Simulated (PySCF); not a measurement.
Trends in electronic spectra. Computed with TDDFT PBE0/def2-SVPD, vertical, gas phase, core orbitals frozen in the response (PySCF). Geometries: GFN2-xTB; one conformer of each isolated species. Triplets are in the Tamm–Dancoff approximation. Ions are computed without counter-ions or solvent.

Problem. Rank by computed lowest singlet excitation energy, lowest first.
A. `C=C(F)OCOCF`
B. `C[Si](C)(C)O[SiH3]`
C. `C=C=C=CC`
D. `C[PH2+]CC`
E. `ClC[SiH]1OCCO1`
F. `P[Si@](C#C)(C)O`

Solution. C (4.23 eV), F (5.66 eV), A (6.37 eV), E (6.74 eV), B (6.99 eV), D (8.96 eV).

```tsv
SMILES	S1 (eV)	first f ≥ 0.01 (nm)	f (S1)	T1 (eV)	HOMO (eV)	S1 mainly
C=C=C=CC	4.23	233	0.000	2.70	-6.72	H-1→L (99%)
C#C[Si@@](C)(O)P	5.66	202	0.004	4.87	-7.29	H→L (77%)
C=C(F)OCOCF	6.37	195	0.030	4.47	-7.04	H→L (88%)
ClC[SiH]1OCCO1	6.74	184	0.016	6.11	-8.07	H→L (87%)
C[Si](C)(C)O[SiH3]	6.99	162	0.006	6.76	-7.98	H→L (94%)
CC[PH2+]C	8.96	138	0.030	8.50	-14.70	H→L (91%)
```

H and L stand for HOMO and LUMO.

Mean S1 by what the SMILES shows (count): single bonds only 7.56 eV (3); a double or triple bond but no aromatic ring 5.42 eV (3).

- `C=C=C=CC`: Löwdin shares by element: HOMO carbon 84% or more (atoms not listed hold the other 16%); LUMO carbon 82% or more (atoms not listed hold the other 18%).
- `C#C[Si@@](C)(O)P`: Löwdin shares by element: HOMO phosphorus 55%, carbon 19% or more, silicon 10% (atoms not listed hold the other 16%); LUMO carbon 36% or more, silicon 19%, oxygen 13% (atoms not listed hold the other 32%).
- `C=C(F)OCOCF`: Löwdin shares by element: HOMO carbon 61% or more, oxygen 20% or more, fluorine 6% or more; LUMO carbon 54% (atoms not listed hold the other 46%).
- `ClC[SiH]1OCCO1`: Löwdin shares by element: HOMO chlorine 40%, carbon 18% or more, oxygen 12% or more, silicon 11% (atoms not listed hold the other 19%); LUMO chlorine 30%, carbon 22% or more, silicon 16% (atoms not listed hold the other 32%).
- `C[Si](C)(C)O[SiH3]`: Löwdin shares by element: HOMO (one of a set within 0.03 eV) carbon 35% or more, oxygen 24%, silicon 13% or more (atoms not listed hold the other 28%); LUMO silicon 38%, hydrogen 16% or more (atoms not listed hold the other 45%).
- `CC[PH2+]C`: Löwdin shares by element: HOMO carbon 47% or more, hydrogen 17% or more, phosphorus 13% (atoms not listed hold the other 23%); LUMO phosphorus 39%, hydrogen 25% or more, carbon 12% or more (atoms not listed hold the other 24%).

Run times: 6 timed runs behind this (TDDFT PBE0/def2-SVPD; inputs of 11 to 18 atoms) took 14 to 82 s of wall time each (median 54 s), on one thread of various Arm Neoverse and Intel Xeon processors (where recorded). Some hosts were shared, so the times are rough.
